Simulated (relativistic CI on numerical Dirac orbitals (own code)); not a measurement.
**Db⁶³⁺: computed level list**

Method of calculation: Dirac-Coulomb-Breit CI, KLI orbitals optimised for each configuration, QED by a radiative potential, unscaled Slater integrals (own radial code, finite nucleus).

Configuration list (outside the closed core [Ar] 3d10): 4s²4p⁶4d⁶, 4s²4p⁶4d⁵4f, 4s²4p⁵4d⁷, 4s²4p⁴4d⁸, 4s4p⁶4d⁷, 4s4p⁶4d⁶4f, 4p⁶4d⁸, 4s²4p⁶4d⁵5s, 4s4p⁵4d⁸, 4s²4p⁶4d⁵5d, 4s²4p⁴4d⁷5s, 4s²4p⁶4d⁴5s², 4s²4p⁶4d⁵6s, 4s4p⁶4d⁶5s, 4p⁶4d⁷5s, 4s4p⁶4d⁵5s². Levels of other configurations are missing.

The lowest level is 4s²4p⁶4d⁶ ³F4, with 43 % of that term; Hund's rules for 4s²4p⁶4d⁶ give ⁵D with J = 4, of which the calculation keeps J, while another term leads.

| No. | Configuration | Term | J | E (cm⁻¹) | % | Next component (%) | jj configuration (%) |
| --- | --- | --- | --- | --- | --- | --- | --- |
| 1 | 4s²4p⁶4d⁶ | ³F | 4 | 0 | 43 | 23 ⁵D | 4d5/2^2 (100) |
| 2 | 4s²4p⁶4d⁶ | ³P | 2 | 39953 | 35 | 23 ³D | 4d5/2^2 (99) |
| 3 | 4s²4p⁶4d⁶ | ³P | 0 | 143484 | 59 | 31 ¹S | 4d5/2^2 (99) |
| 4 | 4s²4p⁶4d⁶ | ⁵D | 3 | 864165 | 53 | 30 ³F | 4d3/2^3 4d5/2^3 (99) |
| 5 | 4s²4p⁶4d⁶ | ⁵D | 4 | 867945 | 47 | 23 ³H | 4d3/2^3 4d5/2^3 (99) |
| 6 | 4s²4p⁶4d⁶ | ⁵D | 1 | 888272 | 40 | 32 ³P | 4d3/2^3 4d5/2^3 (99) |
| 7 | 4s²4p⁶4d⁶ | ³G | 5 | 914663 | 63 | 37 ³H | 4d3/2^3 4d5/2^3 (100) |
| 8 | 4s²4p⁶4d⁶ | ³H | 6 | 918511 | 63 | 37 ¹I | 4d3/2^3 4d5/2^3 (100) |
| 9 | 4s²4p⁶4d⁶ | ³F | 2 | 946829 | 46 | 28 ³P | 4d3/2^3 4d5/2^3 (99) |
| 10 | 4s²4p⁶4d⁶ | ³D | 3 | 957966 | 35 | 24 ³G | 4d3/2^3 4d5/2^3 (100) |
| 11 | 4s²4p⁶4d⁶ | ³P | 0 | 997913 | 53 | 41 ¹S | 4d3/2^3 4d5/2^3 (98) |
| 12 | 4s²4p⁶4d⁶ | ³P | 1 | 1031201 | 75 | 21 ³D | 4d3/2^3 4d5/2^3 (100) |
| 13 | 4s²4p⁶4d⁶ | ¹G | 4 | 1034748 | 50 | 25 ³F | 4d3/2^3 4d5/2^3 (99) |
| 14 | 4s²4p⁶4d⁶ | ³F | 3 | 1039721 | 58 | 37 ¹F | 4d3/2^3 4d5/2^3 (100) |
| 15 | 4s²4p⁶4d⁶ | ¹D | 2 | 1040405 | 31 | 25 ³P | 4d3/2^3 4d5/2^3 (99) |
| 16 | 4s²4p⁶4d⁶ | ⁵D | 2 | 1754735 | 66 | 20 ³P | 4d3/2^2 4d5/2^4 (99) |
| 17 | 4s²4p⁶4d⁶ | ⁵D | 0 | 1765954 | 67 | 30 ¹S | 4d3/2^2 4d5/2^4 (100) |
| 18 | 4s²4p⁶4d⁶ | ³H | 4 | 1788601 | 42 | 33 ³F | 4d3/2^2 4d5/2^4 (100) |
| 19 | 4s²4p⁶4d⁶ | ⁵D | 3 | 1800297 | 38 | 19 ³G | 4d3/2^2 4d5/2^4 (99) |
| 20 | 4s²4p⁶4d⁶ | ³H | 5 | 1815913 | 63 | 37 ³G | 4d3/2^2 4d5/2^4 (100) |
| 21 | 4s²4p⁶4d⁶ | ¹I | 6 | 1836940 | 63 | 37 ³H | 4d3/2^2 4d5/2^4 (100) |
| 22 | 4s²4p⁶4d⁶ | ³F | 3 | 1849580 | 44 | 34 ³G | 4d3/2^2 4d5/2^4 (100) |
| 23 | 4s²4p⁶4d⁶ | ³D | 1 | 1850124 | 51 | 37 ³P | 4d3/2^2 4d5/2^4 (99) |
| 24 | 4s²4p⁶4d⁶ | ¹G | 4 | 1869451 | 46 | 41 ³G | 4d3/2^2 4d5/2^4 (100) |
| 25 | 4s²4p⁶4d⁶ | ³F | 2 | 1873910 | 35 | 31 ³P | 4d3/2^2 4d5/2^4 (99) |
| 26 | 4s²4p⁶4d⁶ | ³F | 2 | 1934760 | 63 | 22 ³P | 4d3/2^2 4d5/2^4 (99) |
| 27 | 4s²4p⁶4d⁶ | ³F | 4 | 1965635 | 62 | 34 ¹G | 4d3/2^2 4d5/2^4 (100) |
| 28 | 4s²4p⁶4d⁶ | ¹D | 2 | 2047420 | 71 | 13 ³P | 4d3/2^2 4d5/2^4 (99) |
| 29 | 4s²4p⁶4d⁶ | ¹S | 0 | 2141752 | 76 | 23 ³P | 4d3/2^2 4d5/2^4 (99) |
| 30 | 4s²4p⁶4d⁶ | ³P | 1 | 2682168 | 56 | 44 ⁵D | 4d3/2 4d5/2^5 (100) |

Energies count from the lowest computed level. Filled j subshells are mostly left out of the jj labels.

The mean weight of the leading LS term, summed over parents, in these 30 levels is 53 %, and that of the leading jj configuration (from the same eigenvectors) 99 %, so jj coupling describes them better and the LS labels are nominal.

At this charge energies of transitions that change n are usually good to better than 1 %, and those within a shell (Δn = 0) to a few per cent.

LS names give the leading component of a level, which can be under half, so a name can repeat, a term be missing and a line seem to break the LS rules.

Cost: the calculation behind this took 1.3 s on one thread (processor not recorded).
